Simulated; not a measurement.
The numbers below are computed, except where a source is named.
Mc96+, 19 electrons, occupied as [Ar] 4s1 (not the ground configuration). Code: a radial shooting solver on a logarithmic mesh with Libxc functionals. Model: Dirac Kohn-Sham, PBE, spin-unpolarised, spherical densities, point nucleus.

Normalised radial functions P(r) = r R(r) (large component), r in bohr:

```
   r/bohr * 3p1/2 (the largest magnitude, 3.55, reaches the edge; | marks zero)
0.0008699                             |  *
 0.001088                             |   *
 0.001373                             |   *
 0.001731                             |    *
 0.002165                             |     *
 0.002731                             |      *
 0.003417                             |       *
 0.004309                             |        *
 0.005434                             |          *
 0.006798                             |           *
 0.008573                             |             *
  0.01073                             |               *
  0.01353                             |                *
  0.01706                             |               *
  0.02134                             |              *
  0.02691                             |         *
  0.03367                             |  *
  0.04246                       *     |
  0.05355            *                |
    0.067     *                       |
  0.08449  *                          |
   0.1057     *                       |
   0.1333             *               |
   0.1681                     *       |
   0.2103                          *  |
   0.2652                            *|
   0.3318                             *
   0.4185                             *
   0.5278                             *
```

3p1/2: eigenvalue -19778.9 eV, 1 radial node at r = 0.0365 bohr, <r> = 0.0890 bohr, 90 % of the charge inside 0.136 bohr.

Cost: the run behind this took 0.11 s of wall time on one thread (processor not recorded).
